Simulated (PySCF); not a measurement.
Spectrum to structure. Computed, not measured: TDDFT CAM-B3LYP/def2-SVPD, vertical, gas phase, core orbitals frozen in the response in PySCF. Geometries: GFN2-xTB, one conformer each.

```tsv
state	E (eV)	f
S1	3.86	0.0002
S2	4.77	0.033
S3	5.39	0.146
S4	6.31	0.652
S5	6.60	0.0003
S6	6.67	0.183
S7	6.79	0.0000
S8	6.90	0.0008
```

Triplets computed (Tamm–Dancoff): 3.33, 3.56, 4.13 eV.

Orbital energies (eV): HOMO-3 -10.80, HOMO-2 -9.44, HOMO-1 -9.34, HOMO -8.82, LUMO -1.18, LUMO+1 0.06, LUMO+2 1.17.

Question: Which candidate is it?
A. `O=Cc1cccc(Cl)c1`
B. `COC(=O)c1ccco1`
C. `C(#CC)c1ccco1`
D. `O=C(O)c1ccco1`
E. `COC[C@H](C)C(=O)F`

Answer: A. Its S1, at 3.86 eV, is the lowest among the candidates; the nearest of the others has S1 at 5.17 eV. S1 is HOMO-1→LUMO (88%), HOMO-1→LUMO+5 (10%). Löwdin shares by element: HOMO carbon 47% or more, chlorine 24% (atoms not listed hold the other 29%); LUMO carbon 46% or more, oxygen 18% (atoms not listed hold the other 36%). At the same level the other candidates give, for their lowest levels:
- `COC(=O)c1ccco1`: 5.35 eV (f 0.397); 5.40 eV (f 0.000); 6.50 eV (f 0.014); 6.85 eV (f 0.003); 7.16 eV (f 0.031); T1 3.45 eV; HOMO -8.37, LUMO -0.24 eV
- `CC#Cc1ccco1`: 5.17 eV (f 0.448); 5.65 eV (f 0.000); 5.90 eV (f 0.001); 6.03 eV (f 0.003); 6.57 eV (f 0.005); T1 3.32 eV; HOMO -7.33, LUMO 0.54 eV
- `COC[C@H](C)C(=O)F`: 6.11 eV (f 0.002); 7.12 eV (f 0.004); 7.39 eV (f 0.022); 8.25 eV (f 0.003); 8.31 eV (f 0.027); T1 5.54 eV; HOMO -9.30, LUMO 0.69 eV
- `O=C(O)c1ccco1`: 5.33 eV (f 0.002); 5.33 eV (f 0.369); 6.47 eV (f 0.019); 6.89 eV (f 0.003); 7.38 eV (f 0.028); T1 3.41 eV; HOMO -8.50, LUMO -0.40 eV

The values belong to the conformer `[O:1]=[CH:2][c:3]1[cH:4][cH:5][cH:6][c:7]([Cl:8])[cH:9]1`: O1–C2–C3–C4 0°.

Run times: 5 timed runs behind this (TDDFT CAM-B3LYP/def2-SVPD; inputs of 12 to 17 atoms) took 24 to 85 s of wall time each (median 66 s), on one thread (processor not recorded).
